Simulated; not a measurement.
System: CsLi (charge 0, singlet). SMILES: [Cs][Li]

Atoms: Li1, Cs2. Bonds: Li1-Cs2.

Optimised bond lengths (Å) and angles (degrees) at several levels: HF/def2-TZVP with the program; PBE0/def2-TZVP with the program; wB97X-V/def2-TZVP with the program.

| coordinate | HF/def2-TZVP | PBE0/def2-TZVP | wB97X-V/def2-TZVP |
|---|---|---|---|
| Li1-Cs2 | 3.935 | 3.747 | 3.747 |
